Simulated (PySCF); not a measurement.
The same groups moved round the core (n-butane trifluoromethyl+silyl). All species are isolated molecules in the gas phase. One relaxed conformer stands for each flexible species; it need not be the lowest. Strings in code marks are SMILES.

The numbers are results of B3LYP-D3(BJ)/def2-TZVP // B3LYP-D3(BJ)/def2-SVP (PySCF), not measurements. B3LYP has the VWN-RPA correlation part, as in Gaussian. Delta-SCF ions had no search for a lower state. Excitations are Tamm–Dancoff values on a coarser integration grid. The basis has no diffuse functions, so Rydberg states are missing or too high.

```
species                                                                      T1 excitation (TDA) (eV)  vertical ionisation energy (Delta-SCF) (eV)
---------------------------------------------------------------------------  ------------------------  -------------------------------------------
`[SiH3][C@@H]([C@@H](C)C(F)(F)F)C` (C–C–C–Si torsion 71°)                                        7.34                                        10.39
`C(C[C@H]([SiH3])C)C(F)(F)F` (Si–C–C–C torsion -63°, C–C–C–C torsion -176°)                      7.13                                        10.35
`CC[C@@](C)([SiH3])C(F)(F)F` (C–C–C–Si torsion 56°)                                              7.45                                        10.49
`CCC[C@@H]([SiH3])C(F)(F)F` (C–C–C–C torsion 176°, C–C–C–Si torsion 59°)                         7.72                                        10.82
```
